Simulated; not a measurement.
The numbers below are computed, except where a source is named.
Task: Coherent X-ray form factor from a spherical all-electron density. Code: a radial shooting solver on a logarithmic mesh with Libxc functionals. Model: non-relativistic Kohn-Sham, TPSS, spin-polarised, spherical densities, point nucleus; meta-GGA in the generalised Kohn-Sham scheme.

| sin(theta)/lambda (1/angstrom) | f0 (electrons) |
|---|---|
| 0.05 | 54.924 |
| 0.1 | 54.697 |
| 0.15 | 54.321 |
| 0.2 | 53.801 |
| 0.25 | 53.143 |
| 0.3 | 52.355 |
| 0.4 | 50.425 |
| 0.5 | 48.096 |
| 0.6 | 45.465 |
| 0.8 | 39.707 |
| 1 | 33.915 |
| 1.25 | 27.493 |
| 1.5 | 22.484 |
| 2 | 16.462 |

The species is in the configuration that NIST lists as its ground one. Which atom or ion scatters so?

Result: The protactinium ion Pa36+, [Kr] 4d10 4f9. Extrapolating in s^2 from the first two rows gives f0(0) = 55.0, near the electron count 55; among species with that count, the fall with angle is slower the higher Z, and the table is that of Z = 91; from so few rows the species is fixed only to a neighbour or two.

The run behind this took 0.25 s on one thread (processor not recorded).
